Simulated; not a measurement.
The numbers below are computed, except where a source is named.
Rf, configuration [Rn] 5f14 6d2 7s2 (the NIST ground configuration).

Code: a radial shooting solver on a logarithmic mesh with Libxc functionals. Model: Dirac Kohn-Sham, PBE, spin-unpolarised, spherical densities, point nucleus; open shells fill j = l - 1/2 first.

Energy parts (hartree):
total: -38778.9860
kinetic: 52042.8576
electron-nucleus: -104373.8684
Hartree: 14158.9346
exchange-correlation: -606.9097

Orbitals (lengths in bohr, moments of r in powers of bohr; <r^-3> diverges for s and p1/2):
orbital  occ.  eigenvalue (hartree)       <r^4>      <r^2>  <r^-3>   <1/r>
1s1/2       2             -5798.472   9.753e-08  0.0001798       -   158.3
2s1/2       2             -1137.510  0.00001235   0.002595       -   41.24
2p1/2       2             -1099.897   6.779e-06   0.001733       -   40.98
2p3/2       4             -834.9152  0.00001647   0.002888   55700   26.31
3s1/2       2             -297.8368   0.0004408    0.01696       -   14.67
3p1/2       2             -280.9778   0.0003658    0.01505       -   14.52
3p3/2       4             -217.9769   0.0006949    0.02106   14600   10.61
3d3/2       4             -193.1007   0.0004256    0.01555    2630   10.51
3d5/2       6             -181.4378   0.0005053    0.01710    1863   9.847
4s1/2       2             -81.12883    0.008466    0.07693       -   6.267
4p1/2       2             -73.31667    0.008380    0.07566       -   6.135
4p3/2       4             -55.91454     0.01469     0.1007    4121   4.802
4d3/2       4             -44.09884     0.01439    0.09712   715.3   4.632
4d5/2       6             -41.09848     0.01660     0.1045   490.4   4.396
4f5/2       6             -25.53369     0.01470    0.09259   129.6   4.168
4f7/2       8             -24.68122     0.01572    0.09595   119.0   4.079
5s1/2       2             -19.18872      0.1326     0.3084       -   2.860
5p1/2       2             -15.90696      0.1511     0.3265       -   2.738
5p3/2       4             -11.24541      0.2688     0.4350    1095   2.222
5d3/2       4              -6.57281      0.3954     0.5147   165.6   2.006
5d5/2       6              -5.89443      0.4658     0.5577   111.0   1.909
6s1/2       2              -2.80920       3.063      1.459       -   1.196
6p1/2       2              -1.79647       4.805      1.792       -   1.067
6p3/2       4              -1.04684       11.20      2.696   159.8  0.8385
5f5/2       6              -0.66738       2.218      1.045   17.48   1.426
5f7/2       8              -0.55797       2.631      1.121   15.52   1.381
7s1/2       2              -0.20797       248.3      12.44       -  0.3812
6d3/2       2              -0.08767       191.0      9.181   8.272  0.4886
6d5/2       0              -0.05711       348.6      12.05   4.566  0.4339

The highest occupied level is 6d3/2 at -2.386 eV. The density falls to 0.001 e/bohr^3 at r = 4.96 bohr. Summed over all electrons, <r^2> = 87.57 bohr^2, which gives a Langevin (diamagnetic) susceptibility term of -69.4 x 10^-6 cm^3/mol.

Run time: the run behind this took 0.28 s of wall time on one thread (processor not recorded).
